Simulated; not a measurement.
System: NO, net charge -1, triplet state. 
Geometry from a B3LYP-D3(BJ)/def2-TZVP optimisation:
```
N
O 1 1.2666
```
Charge -1, spin multiplicity 3.

Total electronic energies in hartree. Cores are frozen in MP2, double hybrids, RPA and coupled cluster. Open shells: UHF or UKS. Spin-orbit coupling is left out. Non-relativistic. Basis-set limits of correlation are two-point, X^-3; Hartree-Fock from the larger set. The bracket is a focal-point correction in the basis named.

```json
[
 {"level": "HF/STO-3G", "program": "unnamed code", "energy (Eh)": "-127.33870"},
 {"level": "HF/cc-pwCVTZ", "program": "unnamed code", "energy (Eh)": "-129.27046"},
 {"level": "HF/def2-TZVPPD", "program": "unnamed code", "energy (Eh)": "-129.28829"},
 {"level": "RI-HF/cc-pVTZ", "program": "unnamed code", "energy (Eh)": "-129.26964"},
 {"level": "RI-HF/cc-pVQZ", "program": "unnamed code", "energy (Eh)": "[?]"},
 {"level": "BLYP-D4/def2-TZVPD", "program": "unnamed code + dftd4", "energy (Eh)": "-129.94361"},
 {"level": "r2SCAN/def2-TZVPD", "program": "unnamed code", "energy (Eh)": "-129.88794"},
 {"level": "r2SCAN-D3(BJ)/def2-TZVPD", "program": "unnamed code + dftd3", "energy (Eh)": "-129.88802"},
 {"level": "PBE0/def2-QZVPP", "program": "unnamed code", "energy (Eh)": "[?]"},
 {"level": "BHLYP-D3(BJ)/def2-TZVPD", "program": "unnamed code + dftd3", "energy (Eh)": "-129.88156"},
 {"level": "BHLYP-D4/def2-TZVPD", "program": "unnamed code + dftd4", "energy (Eh)": "-129.88165"},
 {"level": "r2SCAN0/def2-TZVPD", "program": "unnamed code", "energy (Eh)": "[?]"},
 {"level": "HSE06/def2-TZVPD", "program": "unnamed code", "energy (Eh)": "-129.80307"},
 {"level": "MP2/aug-cc-pVDZ", "program": "unnamed code", "energy (Eh)": "-129.59766"},
 {"level": "MP2/cc-pV5Z", "program": "unnamed code", "energy (Eh)": "-129.73883"},
 {"level": "RI-MP2/aug-cc-pVTZ", "program": "unnamed code", "energy (Eh)": "-129.69813"},
 {"level": "RI-MP2/def2-TZVPP", "program": "unnamed code", "energy (Eh)": "-129.68021"},
 {"level": "SCS-MP2/aug-cc-pVQZ", "program": "unnamed code", "energy (Eh)": "-129.71849"},
 {"level": "CCSD(T)/cc-pwCVTZ", "program": "unnamed code", "energy (Eh)": "-129.70120"},
 {"level": "RI-MP2/CBS(def2-TZVPPD,def2-QZVPPD)+[CCSD(T)-MP2]/def2-TZVPPD", "program": "unnamed code", "energy (Eh)": "-129.7764"},
 {"level": "RI-MP2/CBS(def2-TZVPPD,def2-QZVPPD)+[CCSD(T)-MP2]/def2-QZVPPD", "program": "unnamed code", "energy (Eh)": "-129.7747"},
 {"level": "CCSD(T)/CBS(aug-cc-pVTZ,aug-cc-pVQZ)", "program": "unnamed code", "energy (Eh)": "-129.7759"},
 {"level": "CCSD(T)/CBS(def2-TZVPPD,def2-QZVPPD)", "program": "unnamed code", "energy (Eh)": "-129.7736"}
]
```

Question: Complete the blanks.

Answer: 
- RI-HF/cc-pVQZ, energy (Eh): -129.28569
- PBE0/def2-QZVPP, energy (Eh): -129.81346
- r2SCAN0/def2-TZVPD, energy (Eh): -129.86424
